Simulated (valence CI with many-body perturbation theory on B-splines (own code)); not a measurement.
# No89+: calculated level list

Method: valence CI with perturbative core correlation (CI+MBPT): three valence electrons over a frozen Dirac-Fock core [Ne], a basis of 11 s, 11 p, 10 d, 8 f, 5 g, 2 h functions for each j, with the one-electron correlation potential Σ1 (screened to all orders), the two-electron term Σ2, the three-electron term Σ3, Breit, model QED; selected single and double excitations, second order for the rest, scaled by the run's own slope (own B-spline code, finite nucleus).

The last digits are not significant, and no measured levels were compared; by estimate large intervals hold to a few tenths of a per cent, small ones and those within an open d or f shell to about a per cent.

Levels 91 to 135 of 157, with energies above the lowest level, (3s^2 3p1/2) J=1/2. "Leading %" is the weight of the configuration and term that name the level; weights of strongly mixed levels are sums over their largest components and can fall short, so below about 35 % the name and the second component can differ from the true leading terms, or belong to a minority configuration. In the jj column 3d3/2^4 stands for four electrons in 3d with j = 3/2. Lifetimes count E1, E2, E3, M1 and M2 decay at the calculated energies, and are blank where another channel may lead or the interval is too uncertain; long ones can be off by a factor of two.

| No. | Configuration | Term | J | E (Ry) | Leading % | Lifetime | Leading jj | g |
| --- | --- | --- | --- | --- | --- | --- | --- | --- |
| 91 | 3p²3d | ²F | 5/2 | 464.98 | 29 | 7.81 fs | 3p3/2^2 3d3/2 (99 %) | 1.124 |
| 92 | 3p²3d | ²F | 7/2 | 465.06 | 41 | 8.00 fs | 3p3/2^2 3d3/2 (100 %) | 1.078 |
| 93 | 3p²3d | ⁴P | 1/2 | 465.11 | 52 | 7.61 fs | 3p3/2^2 3d3/2 (100 %) | 1.774 |
| 94 | 3p²3d | ²D | 3/2 | 467.43 | 71 | 7.90 fs | 3p3/2^2 3d3/2 (100 %) | 0.817 |
| 95 | 3p3d² | ⁴F° | 3/2 | 487.31 | 29 | 8.38 fs | 3p3/2 3d3/2^2 (100 %) | 0.885 |
| 96 | 3p3d² | ²G° | 7/2 | 488.07 | 35 | 8.82 fs | 3p3/2 3d3/2^2 (100 %) | 1.007 |
| 97 | 3p3d² | ⁴F° | 5/2 | 488.08 | 32 | 8.61 fs | 3p3/2 3d3/2^2 (99 %) | 0.964 |
| 98 | 3p3d² | ⁴D° | 1/2 | 488.20 | 70 | 8.35 fs | 3p3/2 3d3/2^2 (100 %) | 0.226 |
| 99 | 3p²3d | ²F | 7/2 | 489.08 | 50 | 10.8 fs | 3p3/2^2 3d5/2 (100 %) | 1.226 |
| 100 | 3p²3d | ⁴F | 9/2 | 489.11 | 66 | 11.0 fs | 3p3/2^2 3d5/2 (100 %) | 1.230 |
| 101 | 3p²3d | ²P | 1/2 | 490.54 | 64 | 10.4 fs | 3p3/2^2 3d5/2 (100 %) | 1.062 |
| 102 | 3p3d² | ²P° | 3/2 | 491.19 | 39 | 8.45 fs | 3p3/2 3d3/2^2 (99 %) | 1.308 |
| 103 | 3p²3d | ²D | 5/2 | 492.55 | 73 | 10.7 fs | 3p3/2^2 3d5/2 (100 %) | 1.185 |
| 104 | 3p²3d | ²P | 3/2 | 493.45 | 46 | 10.3 fs | 3p3/2^2 3d5/2 (100 %) | 1.190 |
| 105 | 3p²3d | ²D | 5/2 | 493.86 | 52 | 10.4 fs | 3p3/2^2 3d5/2 (99 %) | 1.187 |
| 106 | 3s²4s | ²S | 1/2 | 509.66 | 99 | 2.81 fs | 3s^2 4s (99 %) | 1.981 |
| 107 | 3p3d² | ⁴G° | 9/2 | 511.67 | 60 | 12.6 fs | 3p3/2 3d3/2 3d5/2 (100 %) | 1.149 |
| 108 | 3p3d² | ⁴F° | 7/2 | 512.33 | 33 | 12.2 fs | 3p3/2 3d3/2 3d5/2 (100 %) | 1.187 |
| 109 | 3d³ | ²D | 3/2 | 512.42 | 44 | 9.23 fs | 3d3/2^3 (100 %) | 0.750 |
| 110 | 3p3d² | ²H° | 11/2 | 513.55 | 74 | 13.4 fs | 3p3/2 3d3/2 3d5/2 (100 %) | 1.111 |
| 111 | 3p3d² | ⁴P° | 5/2 | 513.76 | 41 | 12.0 fs | 3p3/2 3d3/2 3d5/2 (100 %) | 1.281 |
| 112 | 3p3d² | ⁴D° | 3/2 | 513.81 | 45 | 11.8 fs | 3p3/2 3d3/2 3d5/2 (100 %) | 1.065 |
| 113 | 3p3d² | ⁴D° | 5/2 | 513.85 | 50 | 12.1 fs | 3p3/2 3d3/2 3d5/2 (100 %) | 1.178 |
| 114 | 3p3d² | ²S° | 1/2 | 513.86 | 41 | 11.7 fs | 3p3/2 3d3/2 3d5/2 (100 %) | 1.576 |
| 115 | 3p3d² | ²G° | 7/2 | 514.39 | 42 | 12.5 fs | 3p3/2 3d3/2 3d5/2 (100 %) | 1.073 |
| 116 | 3p3d² | ²G° | 7/2 | 515.70 | 39 | 12.1 fs | 3p3/2 3d3/2 3d5/2 (99 %) | 1.100 |
| 117 | 3p3d² | ²D° | 5/2 | 515.80 | 47 | 11.9 fs | 3p3/2 3d3/2 3d5/2 (99 %) | 1.161 |
| 118 | 3p3d² | ²G° | 9/2 | 516.20 | 70 | 12.5 fs | 3p3/2 3d3/2 3d5/2 (100 %) | 1.062 |
| 119 | 3p3d² | ²P° | 3/2 | 516.29 | 34 | 11.6 fs | 3p3/2 3d3/2 3d5/2 (100 %) | 1.306 |
| 120 | 3p3d² | ²D° | 3/2 | 517.34 | 55 | 11.9 fs | 3p3/2 3d3/2 3d5/2 (99 %) | 1.050 |
| 121 | 3p3d² | ²F° | 5/2 | 517.87 | 72 | 11.9 fs | 3p3/2 3d3/2 3d5/2 (100 %) | 0.927 |
| 122 | 3p3d² | ²P° | 1/2 | 518.35 | 73 | 11.8 fs | 3p3/2 3d3/2 3d5/2 (99 %) | 0.661 |
| 123 | 3s²4p | ²P° | 1/2 | 519.03 | 99 | 9.51 fs | 3s^2 4p1/2 (99 %) | 0.651 |
| 124 | 3s3p4s | ⁴P° | 1/2 | 527.78 | 84 | 3.22 fs | 3s 3p1/2 4s (99 %) | 2.333 |
| 125 | 3s3p4s | ⁴P° | 3/2 | 529.40 | 57 | 2.97 fs | 3s 3p1/2 4s (100 %) | 1.529 |
| 126 | 3s3p4s | ²P° | 1/2 | 530.86 | 95 | 3.38 fs | 3s 3p1/2 4s (100 %) | 0.717 |
| 127 | 3s3p4p | ⁴D | 1/2 | 536.41 | 71 | 4.98 fs | 3s 3p1/2 4p1/2 (100 %) | 0.280 |
| 128 | 3d³ | ⁴F | 5/2 | 537.54 | 77 | 13.7 fs | 3d3/2^2 3d5/2 (100 %) | 1.045 |
| 129 | 3p3d² | ⁴G° | 11/2 | 537.79 | 74 | 22.5 fs | 3p3/2 3d5/2^2 (100 %) | 1.199 |
| 130 | 3s3p4p | ⁴D | 3/2 | 538.05 | 38 | 3.08 fs | 3s 3p1/2 4p1/2 (100 %) | 1.084 |
| 131 | 3d³ | ⁴P | 3/2 | 538.27 | 38 | 13.5 fs | 3d3/2^2 3d5/2 (100 %) | 1.128 |
| 132 | 3d³ | ²H | 9/2 | 538.34 | 51 | 14.5 fs | 3d3/2^2 3d5/2 (100 %) | 1.001 |
| 133 | 3d³ | ²G | 7/2 | 538.61 | 51 | 14.1 fs | 3d3/2^2 3d5/2 (100 %) | 1.009 |
| 134 | 3d³ | ⁴P | 1/2 | 538.92 | 55 | 13.3 fs | 3d3/2^2 3d5/2 (100 %) | 1.739 |
| 135 | 3p3d² | ²D° | 5/2 | 539.19 | 52 | 20.9 fs | 3p3/2 3d5/2^2 (100 %) | 1.198 |

Where two levels of one J and parity lie close, their mixing, g and order are uncertain.

Cost: the run behind this took 52 s of wall time on one thread of Intel Xeon Platinum 8559C (Emerald Rapids). The host was shared with other jobs, which can slow a run.
